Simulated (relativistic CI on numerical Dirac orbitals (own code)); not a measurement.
# Level scheme of Cn XXXIV

Calculated at this level of theory: Dirac-Coulomb-Breit CI, separate exchange-only KLI orbitals for each configuration, QED by a radiative potential, unscaled Slater integrals (own radial code, finite nucleus).

Configuration list (outside the closed core [Kr] 4d10 4f14): 5s2 5p6 5d10 5f, 5s2 5p6 5d10 6s, 5s2 5p6 5d10 5g, 5s2 5p6 5d10 6p, 5s2 5p6 5d9 5f2, 5s2 5p6 5d9 5f 6s, 5s2 5p6 5d10 6d, 5s2 5p6 5d9 5f 5g, 5s2 5p5 5d10 5f2, 5s2 5p6 5d9 5f 6p, 5s2 5p6 5d10 7s, 5s2 5p6 5d10 6f, 5s2 5p6 5d10 7p, 5s2 5p5 5d10 5f 5g, 5s2 5p6 5d10 6g, 5s 5p6 5d10 5f2, 5s2 5p6 5d10 7d, 5s2 5p5 5d10 5f 6s, 5s2 5p6 5d10 8s. Double excitations out of closed p, d and f shells are left out; levels of such configurations are missing from the list, as are those of other unlisted configurations, and high levels can miss mixing partners.

The lowest level is 5s2 5p6 5d10 5f 2F°_5/2, with 100 % of that term; Hund's rules for 5s2 5p6 5d10 5f give 2F° with J = 5/2, in agreement.

| No. | Configuration | Term | J | E (eV) | % | Next component (%) | Landé g |
| --- | --- | --- | --- | --- | --- | --- | --- |
| 1 | 5s2 5p6 5d10 5f | 2F° | 5/2 | 0.000 | 100 |  | 0.853 |
| 2 | 5s2 5p6 5d10 5f | 2F° | 7/2 | 9.079 | 100 |  | 1.140 |
| 3 | 5s2 5p6 5d10 6s | 2S | 1/2 | 26.495 | 99 |  | 1.998 |
| 4 | 5s2 5p6 5d10 6p | 2P° | 1/2 | 79.359 | 99 | 1 5s2 5p6 5d9 5f 6s 2P° | 0.663 |
| 5 | 5s2 5p6 5d10 6p | 2P° | 3/2 | 171.348 | 99 | 1 5s2 5p6 5d9 5f 6s 2P° | 1.332 |
| 6 | 5s2 5p6 5d9 5f2 | 4F | 5/2 | 197.652 | 40 | 27 4G | 0.931 |
| 7 | 5s2 5p6 5d9 5f2 | 4F | 3/2 | 197.765 | 87 | 9 2D | 0.465 |
| 8 | 5s2 5p6 5d9 5f2 | 4G | 7/2 | 199.694 | 35 | 23 2F | 0.998 |
| 9 | 5s2 5p6 5d9 5f2 | 2K | 13/2 | 201.440 | 44 | 33 4K | 0.977 |
| 10 | 5s2 5p6 5d9 5f2 | 4H | 9/2 | 202.169 | 32 | 26 2G | 0.994 |
| 11 | 5s2 5p6 5d9 5f2 | 4G | 5/2 | 202.365 | 25 | 24 4F | 1.009 |
| 12 | 5s2 5p6 5d9 5f2 | 4I | 11/2 | 203.526 | 32 | 25 2I | 0.976 |
| 13 | 5s2 5p6 5d9 5f2 | 4D | 3/2 | 204.381 | 39 | 20 4F | 1.102 |
| 14 | 5s2 5p6 5d9 5f2 | 4G | 7/2 | 204.887 | 35 | 20 2F | 1.029 |
| 15 | 5s2 5p6 5d9 5f2 | 4F | 7/2 | 205.717 | 36 | 27 4D | 1.182 |
| 16 | 5s2 5p6 5d9 5f2 | 4P | 1/2 | 205.923 | 58 | 25 4D | 1.779 |
| 17 | 5s2 5p6 5d9 5f2 | 2H | 9/2 | 206.821 | 27 | 25 4H | 1.012 |
| 18 | 5s2 5p6 5d9 5f2 | 4F | 9/2 | 207.613 | 45 | 30 4G | 1.208 |
| 19 | 5s2 5p6 5d9 5f2 | 4K | 15/2 | 208.554 | 71 | 23 2K | 1.087 |
| 20 | 5s2 5p6 5d9 5f2 | 4F | 5/2 | 208.582 | 41 | 37 2F | 0.966 |
| 21 | 5s2 5p6 5d9 5f2 | 2G | 7/2 | 209.091 | 38 | 37 4D | 1.127 |
| 22 | 5s2 5p6 5d9 5f2 | 4H | 11/2 | 209.501 | 48 | 36 4G | 1.165 |
| 23 | 5s2 5p6 5d9 5f2 | 4H | 13/2 | 210.365 | 43 | 31 2I | 1.135 |
| 24 | 5s2 5p6 5d9 5f2 | 4D | 5/2 | 210.828 | 27 | 25 2F | 1.104 |
| 25 | 5s2 5p6 5d9 5f2 | 2L | 17/2 | 211.066 | 60 | 39 4K | 1.102 |
| 26 | 5s2 5p6 5d9 5f2 | 2H | 9/2 | 211.353 | 47 | 28 2G | 0.998 |
| 27 | 5s2 5p6 5d9 5f2 | 2G | 7/2 | 211.416 | 34 | 27 5s2 5p6 5d10 5g 2G | 0.952 |
| 28 | 5s2 5p6 5d9 5f2 | 4D | 5/2 | 212.009 | 36 | 18 2D | 1.236 |
| 29 | 5s2 5p6 5d9 5f2 | 4G | 9/2 | 212.280 | 49 | 23 2H | 1.103 |
| 30 | 5s2 5p6 5d9 5f2 | 2D | 3/2 | 212.313 | 63 | 13 2P | 0.938 |
| 31 | 5s2 5p6 5d9 5f2 | 4I | 13/2 | 212.359 | 43 | 27 2K | 1.060 |
| 32 | 5s2 5p6 5d9 5f2 | 2H | 11/2 | 212.510 | 32 | 25 2I | 1.062 |
| 33 | 5s2 5p6 5d9 5f2 | 4D | 1/2 | 212.912 | 43 | 39 2P | 0.701 |
| 34 | 5s2 5p6 5d9 5f2 | 2F | 7/2 | 213.605 | 22 | 22 2G | 1.083 |
| 35 | 5s2 5p6 5d9 5f2 | 4P | 3/2 | 214.584 | 41 | 32 2D | 1.209 |
| 36 | 5s2 5p6 5d9 5f2 | 4H | 11/2 | 215.104 | 54 | 17 4G | 1.122 |
| 37 | 5s2 5p6 5d10 5g | 2G | 9/2 | 215.383 | 41 | 24 5s2 5p6 5d9 5f2 2G | 1.120 |
| 38 | 5s2 5p6 5d9 5f2 | 2G | 9/2 | 216.013 | 36 | 29 2H | 1.068 |
| 39 | 5s2 5p6 5d9 5f2 | 2G | 7/2 | 216.746 | 23 | 20 4D | 1.062 |
| 40 | 5s2 5p6 5d9 5f2 | 4I | 15/2 | 217.126 | 49 | 43 2K | 1.118 |
| 41 | 5s2 5p6 5d9 5f2 | 2D | 5/2 | 217.454 | 35 | 23 4P | 1.188 |
| 42 | 5s2 5p6 5d9 5f2 | 4K | 17/2 | 217.602 | 60 | 39 2L | 1.127 |
| 43 | 5s2 5p6 5d9 5f2 | 2I | 13/2 | 217.818 | 55 | 33 4H | 1.109 |
| 44 | 5s2 5p6 5d9 5f2 | 2F | 7/2 | 218.284 | 44 | 22 4F | 1.161 |
| 45 | 5s2 5p6 5d9 5f2 | 4F | 9/2 | 218.368 | 39 | 30 2G | 1.133 |

Energies count from the lowest computed level; ° marks odd parity.

The mean weight of the leading LS term, summed over parents, in these 45 levels is 49 %, and that of the leading jj configuration (from the same eigenvectors) 87 %, so jj coupling describes them better and the LS labels are nominal.

At this charge transitions that keep the count of f electrons are usually good to a few per cent. Terms inside the open d or f shell come out 10 to 20 % too wide with unscaled integrals. Levels that differ in their count of f electrons can be misplaced by several ten thousand cm⁻¹, since the correlation energy of f electrons is missing or only estimated; rates across such gaps can be off by orders of magnitude.

LS names give the leading component of a level, which can be under half, so a name can repeat, a term be missing and a line seem to break the LS rules.

Time and hardware: the run behind this took 2.3 s of wall time on one thread of AMD EPYC 7B13 (Zen 3). The host was shared with other jobs, which can slow a run.
